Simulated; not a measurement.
Results of a calculation; reference values are marked as such.
Eu IV, configuration [Xe] 4f6 (the NIST ground configuration). Code: a radial shooting solver on a logarithmic mesh with Libxc functionals. Model: scalar-relativistic Kohn-Sham, LDA (Slater exchange, Perdew-Wang correlation), spin-unpolarised, spherical densities, point nucleus.

Unscreened Slater integrals over Kohn-Sham orbitals (cm^-1). Empty in this configuration: 5d.

integral    value
F0(4f,4f)  233100
F2(4f,4f)  109390
F4(4f,4f)   68341
F6(4f,4f)   49082
F0(4f,5p)  151350
F2(4f,5p)   53590
G2(4f,5p)   28750
G4(4f,5p)   22112
F0(4f,5s)  168830
G3(4f,5s)   33077
F0(4f,4d)  262470
F2(4f,4d)  124630
F4(4f,4d)   79272
G1(4f,4d)  146650
G3(4f,4d)   91790
G5(4f,4d)   64812
F0(4f,5d)  114880
F2(4f,5d)   30798
F4(4f,5d)   15466
G1(4f,5d)   15420
G3(4f,5d)   12362
G5(4f,5d)  9387.4
F0(5p,5p)  127050
F2(5p,5p)   68632
F0(5p,5s)  135470
G1(5p,5s)   90814
F0(5p,4d)  158890
F2(5p,4d)   44739
G1(5p,4d)   12487
G3(5p,4d)   12182
F0(5p,5d)  104160
F2(5p,5d)   51125
G1(5p,5d)   60105
G3(5p,5d)   37263
F0(5s,5s)  146380
F0(5s,4d)  179240
G2(5s,4d)   19103
F0(5s,5d)  108110
G2(5s,5d)   38281
F0(4d,4d)  303300
F2(4d,4d)  154050
F4(4d,4d)  103020
F0(4d,5d)  118280
F2(4d,5d)   23135
F4(4d,5d)  9599.2
G0(4d,5d)  5003.8
G2(4d,5d)  5968.6
G4(4d,5d)  4914.5
F0(5d,5d)   91235
F2(5d,5d)   48323
F4(5d,5d)   32181

Derived for the open shells (J is the average intra-shell exchange parameter used in DFT+U). 4f: F4/F2 = 0.625, F6/F2 = 0.449, J = (286 F2 + 195 F4 + 250 F6)/6435 = 8840 cm^-1.

Cost: the calculation behind this took 0.16 s on one thread (processor not recorded).
